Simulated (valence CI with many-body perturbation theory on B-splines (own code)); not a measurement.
# E1 line list for Bh⁹²⁺

Method: configuration interaction combined with many-body perturbation theory (CI+MBPT): five valence electrons over a frozen Dirac-Fock core [Ne], a basis of 11 s, 11 p, 10 d, 8 f, 5 g, 2 h functions for each j, with the one-electron correlation potential Σ1 (screened to all orders), the two-electron term Σ2, the three-electron term Σ3, Breit, model QED; selected single and double excitations, second order for the rest, scaled by the run's own slope (own B-spline code, finite nucleus).

No measured spectrum was set against this ion. As an estimate, large intervals hold to a few tenths of a per cent, small ones and those within an open d or f shell to about a per cent. Among the levels kept, up to 3900 cm⁻¹ of a level comes from second order outside the variational space, and about a tenth of that is noise between levels of different J, which matters for small intervals.

Lines 151 to 200 of 567 in falling wavelength, among levels below 6007.7 eV, chosen from the strongest by gf and those to the six lowest levels. Wavelengths and rates use the calculated energies. Electric multipoles are in the length gauge, E1 and E2 with the static RPA response of the core. Weak lines are less certain than strong ones. Lines between different terms over intervals too small for the method are left out, as are lines whose strength nearly cancels. The highest levels of a list are the least certain.

Levels are named by their leading jj configuration (3d3/2^4 stands for four electrons in 3d with j = 3/2), which in mixed levels can hold well under half, so a name can repeat and another be missing. Letters in brackets count levels of one name in rising energy.

| λ vac (Å) | Upper | Lower | A (s⁻¹) | S (a.u.) with core polarisation | S without |
| --- | --- | --- | --- | --- | --- |
| 14.46 | (3s^2 3p3/2 3d3/2 3d5/2) J=3/2 [c] | (3s^2 3p3/2^2 3d3/2) J=1/2 | 2.64e+12 | 1.58e-02 | 1.59e-02 |
| 14.45 | (3s 3p1/2^2 3d3/2 3d5/2) J=3/2 [a] | (3s 3p1/2^2 3p3/2 3d3/2) J=3/2 [a] | 5.76e+11 | 3.43e-03 | 3.46e-03 |
| 14.44 | (3s^2 3p3/2^2 3d5/2) J=5/2 [b] | (3s^2 3p3/2^3) J=3/2 | 5.38e+12 | 4.80e-02 | 4.84e-02 |
| 14.44 | (3s^2 3p1/2 3p3/2 3d5/2) J=5/2 [b] | (3s^2 3p1/2 3p3/2^2) J=3/2 | 3.83e+12 | 3.42e-02 | 3.45e-02 |
| 14.43 | (3s 3p1/2 3p3/2^2 3d5/2) J=3/2 [b] | (3s 3p1/2 3p3/2^3) J=3/2 [a] | 1.17e+12 | 6.92e-03 | 6.98e-03 |
| 14.43 | (3s^2 3p1/2 3d3/2 3d5/2) J=7/2 [b] | (3s^2 3p1/2 3p3/2 3d3/2) J=5/2 [b] | 2.41e+12 | 2.86e-02 | 2.89e-02 |
| 14.43 | (3s 3p1/2^2 3d5/2^2) J=1/2 | (3s 3p1/2^2 3p3/2 3d5/2) J=1/2 | 1.26e+12 | 3.73e-03 | 3.76e-03 |
| 14.40 | (3s^2 3p1/2 3d5/2^2) J=5/2 | (3s^2 3p1/2 3p3/2 3d5/2) J=5/2 [a] | 2.82e+12 | 2.49e-02 | 2.51e-02 |
| 14.40 | (3s 3p1/2 3p3/2^2 3d5/2) J=5/2 [e] | (3s 3p1/2 3p3/2^3) J=5/2 | 1.18e+12 | 1.04e-02 | 1.05e-02 |
| 14.40 | (3s 3p1/2 3p3/2^2 3d5/2) J=3/2 [e] | (3s 3p1/2 3p3/2^3) J=1/2 | 2.75e+12 | 1.62e-02 | 1.63e-02 |
| 14.37 | (3s 3p1/2^2 3d5/2^2) J=5/2 | (3s 3p1/2^2 3p3/2 3d5/2) J=5/2 | 2.81e+12 | 2.47e-02 | 2.49e-02 |
| 14.37 | (3s^2 3p1/2 3d5/2^2) J=3/2 | (3s^2 3p1/2 3p3/2 3d5/2) J=3/2 [a] | 3.16e+12 | 1.85e-02 | 1.87e-02 |
| 14.35 | (3s^2 3p1/2 3d3/2 3d5/2) J=5/2 [b] | (3s^2 3p1/2 3p3/2 3d3/2) J=3/2 [a] | 4.28e+11 | 3.74e-03 | 3.77e-03 |
| 14.34 | (3s^2 3p1/2 3p3/2 3d5/2) J=3/2 [b] | (3s^2 3p1/2 3p3/2^2) J=5/2 | 3.22e+11 | 1.87e-03 | 1.89e-03 |
| 14.34 | (3s 3p1/2^2 3d5/2^2) J=3/2 | (3s 3p1/2^2 3p3/2 3d5/2) J=3/2 [a] | 1.84e+12 | 1.07e-02 | 1.08e-02 |
| 14.32 | (3s 3p1/2^2 3p3/2 3d5/2) J=7/2 [b] | (3s 3p1/2^2 3p3/2^2) J=5/2 | 1.06e+12 | 1.22e-02 | 1.23e-02 |
| 14.32 | (3s 3p1/2^2 3d3/2 3d5/2) J=7/2 [b] | (3s 3p1/2^2 3p3/2 3d3/2) J=7/2 | 2.85e+11 | 3.31e-03 | 3.34e-03 |
| 14.32 | (3s^2 3p3/2 3d3/2 3d5/2) J=3/2 [c] | (3s^2 3p3/2^2 3d3/2) J=3/2 [a] | 9.01e+11 | 5.22e-03 | 5.27e-03 |
| 14.31 | (3s 3p1/2 3p3/2^2 3d5/2) J=5/2 [c] | (3s 3p1/2 3p3/2^3) J=3/2 [a] | 1.94e+12 | 1.68e-02 | 1.70e-02 |
| 14.30 | (3s^2 3p1/2 3d5/2^2) J=7/2 | (3s^2 3p1/2 3p3/2 3d5/2) J=7/2 [a] | 1.38e+12 | 1.59e-02 | 1.60e-02 |
| 14.29 | (3s^2 3p3/2 3d3/2 3d5/2) J=5/2 [c] | (3s^2 3p3/2^2 3d3/2) J=5/2 | 9.17e+11 | 7.93e-03 | 7.99e-03 |
| 14.29 | (3s 3p1/2^2 3d5/2^2) J=9/2 | (3s 3p1/2^2 3p3/2 3d5/2) J=9/2 | 1.23e+12 | 1.77e-02 | 1.78e-02 |
| 14.25 | (3s^2 3p3/2 3d3/2 3d5/2) J=9/2 [b] | (3s^2 3p3/2^2 3d3/2) J=7/2 | 4.04e+12 | 5.76e-02 | 5.81e-02 |
| 14.23 | (3s^2 3p3/2 3d3/2 3d5/2) J=5/2 [d] | (3s^2 3p3/2^2 3d3/2) J=3/2 [a] | 4.02e+11 | 3.43e-03 | 3.46e-03 |
| 14.16 | (3s 3p1/2^2 3d3/2 3d5/2) J=5/2 [b] | (3s 3p1/2^2 3p3/2 3d3/2) J=5/2 [a] | 6.06e+11 | 5.09e-03 | 5.13e-03 |
| 14.08 | (3s^2 3p1/2 3p3/2 3d5/2) J=3/2 [b] | (3s^2 3p1/2 3p3/2^2) J=3/2 | 1.31e+09 | 7.25e-06 | 7.29e-06 |
| 14.03 | (3s^2 3p1/2 3p3/2 3d5/2) J=1/2 | (3s^2 3p1/2 3p3/2^2) J=3/2 | 3.01e+11 | 8.20e-04 | 8.27e-04 |
| 8.495 | (3s^2 3p1/2 3p3/2^2) J=5/2 | (3s^2 3p1/2^2 3d5/2) J=5/2 | 1.62e+09 | 2.93e-06 | 2.97e-06 |
| 6.443 | (3s^2 3p1/2 3p3/2^2) J=5/2 | (3s^2 3p1/2^2 3d3/2) J=3/2 | 3.62e+10 | 2.87e-05 | 2.90e-05 |
| 5.760 | (3s 3p1/2^2 3p3/2 3d3/2) J=7/2 | (3s^2 3p1/2^2 3d5/2) J=5/2 | 1.78e+11 | 1.34e-04 | 1.36e-04 |
| 5.700 | (3s 3p1/2^2 3p3/2 3d3/2) J=3/2 [b] | (3s^2 3p1/2^2 3d5/2) J=5/2 | 1.91e+10 | 6.98e-06 | 7.05e-06 |
| 5.698 | (3s^2 3p1/2 3d3/2^2) J=5/2 | (3s^2 3p1/2^2 3d5/2) J=5/2 | 2.01e+10 | 1.10e-05 | 1.11e-05 |
| 5.582 | (3s 3p1/2^2 3p3/2 3d3/2) J=5/2 [b] | (3s^2 3p1/2^2 3d5/2) J=5/2 | 1.20e+10 | 6.19e-06 | 6.26e-06 |
| 5.403 | (3s^2 3p1/2 3d3/2^2) J=3/2 | (3s^2 3p1/2^2 3d5/2) J=5/2 | 2.18e+10 | 6.79e-06 | 6.88e-06 |
| 4.894 | (3s 3p1/2 3p3/2^2 3d5/2) J=7/2 [a] | (3s^2 3p1/2 3p3/2 3d5/2) J=5/2 [b] | 6.06e+12 | 2.80e-03 | 2.83e-03 |
| 4.849 | (3s 3p1/2 3p3/2^2 3d3/2) J=5/2 [b] | (3s^2 3p1/2 3p3/2 3d3/2) J=3/2 [c] | 7.50e+12 | 2.53e-03 | 2.56e-03 |
| 4.842 | (3s 3p1/2 3p3/2^2 3d5/2) J=9/2 [b] | (3s^2 3p1/2 3p3/2 3d5/2) J=7/2 [b] | 7.22e+12 | 4.04e-03 | 4.08e-03 |
| 4.825 | (3s 3p1/2 3p3/2^3) J=3/2 [a] | (3s^2 3p1/2 3p3/2^2) J=1/2 | 1.05e+12 | 2.34e-04 | 2.36e-04 |
| 4.809 | (3s 3p1/2 3p3/2^2 3d5/2) J=9/2 [a] | (3s^2 3p1/2 3p3/2 3d5/2) J=7/2 [a] | 1.76e+13 | 9.67e-03 | 9.77e-03 |
| 4.808 | (3s 3p1/2 3p3/2^2 3d3/2) J=5/2 [a] | (3s^2 3p1/2 3p3/2 3d3/2) J=3/2 [b] | 5.02e+12 | 1.65e-03 | 1.67e-03 |
| 4.807 | (3s 3p1/2 3p3/2^2 3d3/2) J=5/2 [c] | (3s^2 3p1/2 3p3/2 3d3/2) J=3/2 [c] | 4.73e+12 | 1.56e-03 | 1.57e-03 |
| 4.806 | (3s 3p1/2 3p3/2^2 3d5/2) J=1/2 [b] | (3s^2 3p1/2 3p3/2 3d5/2) J=3/2 [b] | 1.32e+13 | 1.45e-03 | 1.47e-03 |
| 4.798 | (3s 3p1/2 3p3/2^2 3d3/2) J=1/2 [a] | (3s^2 3p1/2 3p3/2 3d3/2) J=1/2 [a] | 1.46e+13 | 1.60e-03 | 1.61e-03 |
| 4.798 | (3s 3p1/2 3p3/2^2 3d3/2) J=7/2 [b] | (3s^2 3p1/2 3p3/2 3d3/2) J=5/2 [b] | 2.78e+12 | 1.21e-03 | 1.23e-03 |
| 4.797 | (3s 3p1/2 3p3/2^2 3d3/2) J=3/2 [a] | (3s^2 3p1/2 3p3/2 3d3/2) J=3/2 [a] | 8.44e+12 | 1.84e-03 | 1.86e-03 |
| 4.797 | (3s 3p1/2 3p3/2^2 3d5/2) J=7/2 [a] | (3s^2 3p1/2 3p3/2 3d5/2) J=7/2 [a] | 1.26e+13 | 5.48e-03 | 5.54e-03 |
| 4.789 | (3s 3p1/2 3p3/2^2 3d3/2) J=3/2 [e] | (3s^2 3p1/2 3p3/2 3d3/2) J=1/2 [c] | 1.24e+13 | 2.69e-03 | 2.72e-03 |
| 4.787 | (3p1/2^2 3p3/2^2 3d3/2) J=7/2 | (3s 3p1/2^2 3p3/2 3d3/2) J=5/2 [b] | 6.16e+12 | 2.67e-03 | 2.69e-03 |
| 4.785 | (3s 3p1/2 3p3/2^2 3d3/2) J=5/2 [a] | (3s^2 3p1/2 3p3/2 3d3/2) J=5/2 [a] | 5.04e+12 | 1.63e-03 | 1.65e-03 |
| 4.779 | (3s 3p1/2 3p3/2^2 3d5/2) J=7/2 [b] | (3s^2 3p1/2 3p3/2 3d5/2) J=7/2 [b] | 2.73e+12 | 1.18e-03 | 1.19e-03 |

The run behind this took 2.5 min on one thread of Arm Neoverse V1. The host was shared, so the time is rough.
